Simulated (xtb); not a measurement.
The xtb input:
```
$ xtb mol.xyz --gfn 2 --chrg -1 --uhf 1 --grad --json

# file mol.xyz
13

C      1.49740000     0.21070000     0.26420000
C      0.09340000     0.38200000    -0.30340000
O     -0.62200000     1.41610000     0.34790000
C     -0.71930000    -0.91880000    -0.22110000
O     -2.00020000    -0.74760000    -0.76880000
H      2.03680000     1.15230000     0.20750000
H      1.44840000    -0.10470000     1.30570000
H      2.04010000    -0.54110000    -0.30040000
H      0.14120000     0.70250000    -1.34960000
H     -0.59560000     1.25210000     1.29830000
H     -0.23270000    -1.71600000    -0.78560000
H     -0.79530000    -1.23070000     0.83530000
H     -2.29210000     0.14330000    -0.52990000
```

Task: What is the computed partial charges in atom order (xtb with GFN2-xTB)?

Result: C1 -0.09, C2 0.06, O3 -0.60, C4 0.07, O5 -0.56, H6 -0.02, H7 -0.02, H8 -0.06, H9 -0.04, H10 0.17, H11 -0.07, H12 -0.06, H13 0.24

Task: Predict the total energy from GFN2-xTB.

Result: -18.476055 Ha
